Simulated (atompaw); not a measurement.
# Building the PAW (atompaw) potential for S (PBE, scalar-relativistic).

sulfur, PAW, made with atompaw 4.2.0.5 (PBE, scalar-relativistic). Core [Ne], reference 3s2 3p4. Waves: 3s (bound): rc 1.05 bohr; 3s channel at -0.95 Ry: rc 1.05 bohr; 3p (bound): rc 1.45 bohr; 3p channel at 4.25 Ry: rc 1.45 bohr; 3d channel at -0.05 Ry: rc 1.45 bohr; 3d channel at 1.2 Ry: rc 1.45 bohr. Local part: ultrasoft scheme with l = 3 at 0.5 Ry, radius 1.15 bohr. Core correction: smooth core density matched at 1.20 bohr. Augmentation charge: besselshape compensation charge, radius 1.10 bohr; PAW radius 1.45 bohr; waves and projectors: modrrkj vanderbiltortho.

(1) Does the generator finish with these settings?

Answers

(1) No. atompaw 4.2.0.5 stopped with "atompaw: The overlap operator has at least one negative eigenvalue!": the overlap operator built from these waves and projectors is not positive definite.

Timing: the atompaw run behind this lasted 3 s of wall time on one thread (processor not recorded).
